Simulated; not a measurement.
Q: Neutral moscovium, configuration [Rn] 5f14 6d10 7s2 7p2 7d1 (a chosen configuration; the ground configuration is not known). Calculated with a radial shooting solver on a logarithmic mesh with Libxc functionals: Dirac Kohn-Sham, LDA (Slater exchange, Perdew-Wang correlation), spin-unpolarised, spherical densities, point nucleus; open shells fill j = l - 1/2 first. Some entries of the table are withheld. Estimate them.

| orbital | occ. | eigenvalue (eV) | r(max) (bohr) | <r> (bohr) |
|---|---|---|---|---|
| 1s1/2 | 2 | -208045.3 | 0.004776 | 0.009189 |
| 2s1/2 | 2 | -42887.29 | 0.03248 | 0.03778 |
| 2p1/2 | 2 | -41537.22 | 0.02080 | (1) |
| 2p3/2 | 4 | -28792.51 | 0.03351 | (2) |
| 3s1/2 | 2 | -11556.25 | 0.09434 | 0.1010 |
| 3p1/2 | 2 | (3) | 0.08583 | 0.09341 |
| 3p3/2 | 4 | (4) | 0.1104 | 0.1185 |
| 3d3/2 | 4 | -7071.307 | 0.08317 | 0.1008 |
| 3d5/2 | 6 | -6566.080 | 0.08901 | 0.1075 |
| 4s1/2 | 2 | -3349.511 | 0.2095 | 0.2170 |
| 4p1/2 | 2 | -3074.127 | 0.2043 | 0.2130 |
| 4p3/2 | 4 | -2182.472 | 0.2491 | 0.2586 |
| 4d3/2 | 4 | -1792.731 | 0.2350 | 0.2496 |
| 4d5/2 | 6 | -1654.809 | 0.2462 | 0.2613 |
| 4f5/2 | 6 | -1144.019 | 0.2002 | 0.2402 |
| 4f7/2 | 8 | -1103.067 | 0.2049 | 0.2457 |
| 5s1/2 | 2 | -898.7170 | 0.4161 | 0.4273 |
| 5p1/2 | 2 | (5) | 0.4201 | 0.4344 |
| 5p3/2 | 4 | (6) | 0.5033 | 0.5226 |
| 5d3/2 | 4 | -349.4082 | 0.5177 | 0.5491 |
| 5d5/2 | 6 | -313.5890 | 0.5403 | 0.5744 |
| 6s1/2 | 2 | -179.3221 | 0.8152 | 0.8591 |
| 6p1/2 | 2 | -134.4007 | 0.8536 | 0.9127 |
| 5f5/2 | 6 | -116.0405 | (7) | 0.6507 |
| 5f7/2 | 8 | -108.1016 | (8) | 0.6661 |
| 6p3/2 | 4 | -76.0727 | 1.045 | 1.137 |
| 6d3/2 | 4 | -26.3267 | 1.218 | 1.423 |
| 6d5/2 | 6 | -21.3989 | 1.291 | 1.527 |
| 7s1/2 | 2 | -20.8685 | 1.807 | 2.049 |
| 7p1/2 | 2 | -10.9412 | 2.085 | 2.467 |
| 7p3/2 | 0 | -5.3769 | 2.819 | 3.437 |
| 7d3/2 | 1 | -0.7147 | 7.853 | 9.245 |
| 7d5/2 | 0 | -0.6759 | 8.276 | 9.656 |

A: 
(1) 2p1/2 <r> (bohr): 0.02919
(2) 2p3/2 <r> (bohr): 0.04326
(3) 3p1/2 eigenvalue (eV): -10968.40
(4) 3p3/2 eigenvalue (eV): -7868.173
(5) 5p1/2 eigenvalue (eV): -776.8367
(6) 5p3/2 eigenvalue (eV): -515.3528
(7) 5f5/2 r(max) (bohr): 0.5732
(8) 5f7/2 r(max) (bohr): 0.5852

Time and hardware: the run behind this took 0.24 s of wall time on one thread (processor not recorded).
